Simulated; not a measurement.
Breaking the C1–Br2 bond in CH3Br (SMILES CBr) (multiplicity 1 held, fragments rigid). Energies count from the point at 1.957 Å.
Geometry at that point (charge 0, multiplicity 1):
```xyz
5

C     -1.5338    -0.0409    -0.0287
Br     0.4226     0.0113     0.0079
H     -1.8302    -0.6804    -0.8527
H     -1.8871     0.9741    -0.1726
H     -1.8698    -0.4427     0.9207
```

Restricted levels (R-, RO-) in cc, def2 and unpolarised 6-31G sets keep to the state of the molecule at rest. Active spaces are followed from a long bond inwards. Levels need not reach the same state.

Cores are frozen in the correlated methods. Filled d and f shells under p-block atoms count as core.

Run with an electronic-structure code (Gaussian basis) for Hartree–Fock, density functionals and correlated methods. Values without a source in brackets are computed.

R-PBE/cc-pVTZ gives 4.411 eV for the energy at R = 6.264 Å.

Question: Predict the shift from PBE, with its sign, for: R-r2SCAN/cc-pVTZ, R-B3LYP/cc-pVTZ, R-wB97X-V/cc-pVTZ, R-MP2/cc-pVTZ, R-CCSD(T)/cc-pVTZ, SC-NEVPT2 on CASSCF(6,4)/cc-pVTZ, FIC-MRCISD+Q on CASSCF(6,4)/cc-pVTZ.

Answer: R-r2SCAN/cc-pVTZ 0.309; R-B3LYP/cc-pVTZ 0.392; R-wB97X-V/cc-pVTZ 2.148; R-MP2/cc-pVTZ 0.116; R-CCSD(T)/cc-pVTZ -5.019; SC-NEVPT2 on CASSCF(6,4)/cc-pVTZ -0.859; FIC-MRCISD+Q on CASSCF(6,4)/cc-pVTZ -1.066 eV. 4 of 7 lie above PBE; the widest gap is to R-CCSD(T)/cc-pVTZ. At this length restricted CCSD(T) has turned over and lies below its own energy at 1.957 Å, which is a failure of the method on a closed-shell reference and not the bond's true energy.

Doubts at one or more of the structures used: a restricted determinant that unrestricted orbitals would lower (R-PBE/cc-pVTZ, R-r2SCAN/cc-pVTZ, R-B3LYP/cc-pVTZ, R-wB97X-V/cc-pVTZ, R-MP2/cc-pVTZ, R-CCSD(T)/cc-pVTZ); other coupled-cluster roots lie near (R-CCSD(T)/cc-pVTZ); T1 above 0.05 (R-CCSD(T)/cc-pVTZ); active orbitals that take no part (SC-NEVPT2 on CASSCF(6,4)/cc-pVTZ, FIC-MRCISD+Q on CASSCF(6,4)/cc-pVTZ).

The program is an electronic-structure code.
